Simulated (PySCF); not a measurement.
Cost against size for one kind of job: PySCF 2.14.0, density-fitted response routines, GIAO PBE0/pcSseg-1 NMR shielding, non-relativistic, gas phase; work: shieldings, ring-centre shieldings, charges and field gradients. Hardware: one thread of an Arm Neoverse V1, no GPU (shared host). Other jobs ran on the host; a repeat could differ by tens of per cent or more.

```csv
species (SMILES),atoms,electrons,basis functions,SCF cycles,wall time
OC1CCC1,13,40,125,12,9.5 s
OCC1CC1,13,40,125,12,13 s
C=C[Si@H](P)C1CC1,18,70,188,14,?
C=CCc1coc(F)c1O,17,74,205,14,36 s
C[C@@H]1CCP[C@@H](C)C1,23,72,218,13,43 s
CCCP1[C@@H](C)[C@@H]1C,23,72,218,14,42 s
C[P@](=O)(O)C1CCCC1,22,80,225,14,48 s
C=CB[C@@H]1C[C@@H](B(F)F)[Se]1,18,100,234,12,?
C[C@@H]1CC[P@@H+](C)C[C@@H]1C,27,80,250,12,60 s
```

Question: Estimate the withheld figures.

Answer: `C=C[Si@H](P)C1CC1`: 29 s; `C=CB[C@@H]1C[C@@H](B(F)F)[Se]1`: 88 s.

Question: With all rows, how does the wall time grow with the number of basis functions N?

Answer: A straight line through log(time) against log(N) has slope 2.6 between N = 125 and 250, and the rows scatter about it by a factor of about 1.2 (standard error of the fit). This is a fit to these rows, whose iteration counts differ, not the method's formal scaling.

Question: Which species took longest, and how many times the shortest run?

Answer: `C=CB[C@@H]1C[C@@H](B(F)F)[Se]1`, at 88 s: about 9.3 times the shortest (9.5 s).
